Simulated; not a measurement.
The neptunium ion Np2+, configuration [Rn] 5f5.

Method: Dirac Kohn-Sham, PBEsol, spin-unpolarised, spherical densities, point nucleus; open shells fill j = l - 1/2 first; computed with a radial shooting solver on a logarithmic mesh with Libxc functionals.

Energy parts (Ry):
total: -57743.6702
kinetic: 71299.4995
electron-nucleus: -149519.0419
Hartree: 21438.3665
exchange-correlation: -962.4943

Orbitals (lengths in bohr, moments of r in powers of bohr; <r^-3> diverges for s and p1/2):
\begin{tabular}{lrrrr}
orbital & occ. & eigenvalue (Ry) & <r^-3> & <r^2> \\ \hline
1s1/2 & 2 & -8739.699 & - & 0.0002535 \\
2s1/2 & 2 & -1639.427 & - & 0.003729 \\
2p1/2 & 2 & -1581.056 & - & 0.002565 \\
2p3/2 & 4 & -1284.111 & 36740 & 0.003730 \\
3s1/2 & 2 & -415.7568 & - & 0.02414 \\
3p1/2 & 2 & -389.3075 & - & 0.02167 \\
3p3/2 & 4 & -320.6915 & 9153 & 0.02779 \\
3d3/2 & 4 & -279.1369 & 1631 & 0.02082 \\
3d5/2 & 6 & -265.3045 & 1247 & 0.02244 \\
4s1/2 & 2 & -107.0886 & - & 0.1118 \\
4p1/2 & 2 & -95.15450 & - & 0.1114 \\
4p3/2 & 4 & -77.16107 & 2428 & 0.1387 \\
4d3/2 & 4 & -58.25440 & 406.9 & 0.1377 \\
4d5/2 & 6 & -54.95830 & 302.7 & 0.1464 \\
4f5/2 & 6 & -30.08880 & 75.18 & 0.1392 \\
4f7/2 & 8 & -29.22183 & 70.26 & 0.1435 \\
5s1/2 & 2 & -24.43290 & - & 0.4776 \\
5p1/2 & 2 & -19.76739 & - & 0.5184 \\
5p3/2 & 4 & -15.45067 & 579.7 & 0.6471 \\
5d3/2 & 4 & -8.65209 & 80.30 & 0.8201 \\
5d5/2 & 6 & -8.01381 & 58.79 & 0.8763 \\
5f5/2 & 5 & -1.05882 & 6.048 & 2.616 \\
5f7/2 & 0 & -0.99348 & 5.434 & 2.818 \\
6s1/2 & 2 & -4.39572 & - & 2.363 \\
6p1/2 & 2 & -3.06690 & - & 2.987 \\
6p3/2 & 4 & -2.38961 & 86.64 & 3.944 \\
\end{tabular}

The highest occupied level is 5f5/2 at -14.406 eV. For comparison, the ionisation energy in NIST's Atomic Spectra Database is 19.7 eV (semi-empirical). In exact Kohn-Sham theory the highest level is minus the ionisation energy, but local and semilocal functionals leave it too shallow, through self-interaction and a potential that decays too fast; potentials with the right tail come closer. The density falls to 0.001 e/bohr^3 at r = 3.80 bohr. Summed over all electrons, <r^2> = 57.53 bohr^2, which gives a Langevin (diamagnetic) susceptibility term of -45.6 x 10^-6 cm^3/mol.

Run on one thread of a shared host, so times are rough (Arm Neoverse V2): 0.21 s of CPU time, 0.21 s wall, 15 iterations on 2587 mesh points.

Beside tabulated values, note that spin-unpolarised runs miss the spin-polarisation part of the exchange energy of open shells.
